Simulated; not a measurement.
Consider the substitution at a C–O bond: `O=COCF` + H₂Te → `FC[TeH]` + `O=CO`.

Program: an electronic-structure code. Geometries: PBE0-D4/def2-TZVP. ΔE: electronic, gas phase. CCSD(T)/CBS is the MP2 limit (def2-TZVPP, def2-QZVPP) plus CCSD(T) − MP2 in def2-TZVPP, frozen cores. This one scheme is used for every species. def2 core potentials past Kr. For Te outer-core shells are correlated without core-valence functions, which leaves a few kJ/mol of doubt a bond. One conformer a species, not always the lowest.

```tsv
species	CCSD(T)/CBS(def2) energy (Eh)
`O=COCF`	-328.03401
H₂Te	-268.91024
`FC[TeH]`	-407.34762
`O=CO`	-189.60296
```

(1) Work out ΔE.

Largest T1 diagnostic among the species: 0.016.

Answers

(1) ΔE = (-407.34762) + (-189.60296) − (-328.03401) − (-268.91024) = -0.00633 Eh = -16.6 kJ/mol.

In def2-TZVPP, CCSD(T) changes the Hartree–Fock value by −14.5 kJ/mol (the triples alone add −2.0 kJ/mol) and MP2 changes it by −21.9 kJ/mol. From PBE to PBE0 (25 % exact exchange), in def2-TZVPP and without D4, ΔE moves by +6.0 kJ/mol.

Wall-clock times of runs on species here (3 to 8 atoms): PBE0-D4/def2-TZVPP single point (4 runs), 0.25 to 2.2 s each; PBE0-D4/def2-TZVP vibrational analysis (3 runs), 1.5 to 51 s each. They ran on 2 threads of various AMD EPYC and Intel Xeon processors (where recorded). Some hosts were shared with other jobs. The program was a development build.
